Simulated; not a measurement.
Results of a calculation; reference values are marked as such.
Species: Th10+. Configuration: [Hg] (the NIST ground configuration). Level of theory: scalar-relativistic Kohn-Sham, r2SCAN, spin-polarised, spherical densities, finite nucleus; meta-GGA in the generalised Kohn-Sham scheme; Fermi nuclear charge, rms radius 5.7848 fm (a radial shooting solver on a logarithmic mesh with Libxc functionals).

Normalised radial functions P(r) = r R(r), r in bohr:

```
   r/bohr * 6s (the largest magnitude, 1.05, reaches the edge; | marks zero)
 0.002309                             |  *
 0.003528                             |  *
  0.00539                             |   *
 0.008303                             |  *
  0.01269                             | *
  0.01939                           * |
  0.02986                        *    |
  0.04563                        *    |
  0.06973                             |*
   0.1074                             |       *
   0.1641                             |*
   0.2508                  *          |
   0.3863                             | *
   0.5903                             |               *
    0.902                    *        |
    1.389  *                          |
    2.123                 *           |
    3.244                            *|
```

6s: eigenvalue -160.93 eV, 5 radial nodes at r = 0.0160, 0.0655, 0.168, 0.371, 0.808 bohr, <r> = 1.40 bohr, 90 % of the charge inside 1.95 bohr.

The run behind this took 0.19 s of wall time on one thread (processor not recorded).
